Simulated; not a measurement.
Reaction (ligand exchange at a Ge–S bond): `[CH3][Ge]([SH])([Cl])[Cl]` + NH₃ → `[CH3][Ge]([NH2])([Cl])[Cl]` + H₂S

Computed with an electronic-structure code on PBE0-D4/def2-TZVP structures; ΔE is electronic, products minus reactants. CCSD(T)/CBS adds triple-zeta CCSD(T) − MP2 to the extrapolated MP2 energy (def2 sets, frozen cores). This one scheme is used for every species. DFT in def2-TZVPP. For Ge outer-core shells are correlated without core-valence functions, which leaves a few kJ/mol of doubt a bond. Scalar relativity is left out up to krypton. One conformer a species, not always the lowest.

`[CH3][Ge]([SH])([Cl])[Cl]`:

Z-matrix (Å, degrees):
```
C
Ge 1 1.932
H 1 1.090 2 109.0
H 1 1.090 2 109.1 3 120.1
H 1 1.090 2 109.3 3 -119.7
S 2 2.205 1 115.9 3 -178.2
Cl 2 2.143 1 110.0 3 -59.8
Cl 2 2.151 1 108.3 3 57.9
H 6 1.345 2 92.7 1 -64.7
```

NH₃:

```xyz
4

N     0.147    0.221   -0.096
H     0.249    0.110    0.905
H    -0.844    0.316   -0.285
H     0.448   -0.647   -0.523
```

`[CH3][Ge]([NH2])([Cl])[Cl]`:

```xyz
10

C    -0.645   -0.752    1.113
Ge   -0.068   -0.082   -0.609
N     1.108    1.294   -0.712
Cl    0.862   -1.701   -1.671
Cl   -1.808    0.581   -1.679
H    -1.136    0.048    1.667
H    -1.344   -1.574    0.964
H     0.221   -1.108    1.672
H     0.772    2.186   -0.378
H     2.038    1.106   -0.367
```

H₂S:

Cartesian coordinates in Å:
```
S -0.378 -0.201 0.447
H 0.951 -0.232 0.271
H -0.573 0.433 -0.718
```

(1) Is it downhill or uphill in electronic energy at CCSD(T)/CBS, and by how much? (An estimate is asked.)

(2) What do these levels give: BLYP-D4, r2SCAN-D4, B97M-V, PBE0-D4, r2SCANh-D4, ωB97X-V, PBE, revPBE, CAM-B3LYP, RPA@PBE/def2-TZVPP, HF/def2-TZVPP, CCSD(T)/def2-TZVPP? (Estimate.)

Largest T1 diagnostic among the species: 0.010.

## Answers

(1) Computed: Uphill: ΔE = +36.5 kJ/mol.

(2) Computed: BLYP-D4 42.5, r2SCAN-D4 40.7, B97M-V 40.9, PBE0-D4 43.1, r2SCANh-D4 40.3, ωB97X-V 34.4, PBE 43.9, revPBE 44.9, CAM-B3LYP 30.9, RPA@PBE/def2-TZVPP 31.4, HF/def2-TZVPP 27.4, CCSD(T)/def2-TZVPP 33.5 kJ/mol.

In def2-TZVPP, CCSD(T) changes the Hartree–Fock value by +6.1 kJ/mol (the triples alone add +2.2 kJ/mol) and MP2 changes it by +10.1 kJ/mol. Leaving LDA and LC-ωPBE aside and taking each functional with its dispersion term where it has one, the values, not all of them listed here, spread over 12.7 kJ/mol, from CAM-B3LYP-D4 to PBE-D4. LDA lies −5.5 kJ/mol from PBE without D4. The D4 term adds +3.3 kJ/mol with B3LYP and +1.8 kJ/mol with PBE0; it sums over pairs of atoms, weighted by their polarisabilities, and B3LYP, whose exchange is more repulsive, gets the larger term.

B3LYP here is the variant with VWN-RPA as its local correlation; programs differ in this.

Wall-clock times of runs on species here (3 to 10 atoms): LC-wPBE/def2-TZVPP single point, 0.75 s on 2 threads; PBE0-D4/def2-TZVPP single point (4 runs), 0.25 to 2.6 s each on 2 to 4 threads; B3LYP-D4/def2-TZVPP single point (4 runs), 0.25 to 3.9 s each on 2 to 4 threads; r2SCANh-D4/def2-TZVPP single point (4 runs), 0.4 to 3.8 s each on 2 to 4 threads; PBE0-D4/def2-TZVP relaxation (4 runs), 0.6 to 27 s each on 2 to 4 threads; PBE0-D4/def2-TZVP vibrational analysis (4 runs), 2.9 s to 1.7 min each on 2 to 4 threads. They ran on various AMD EPYC and Intel Xeon processors (where recorded). Some hosts were shared, and the program was a development build.
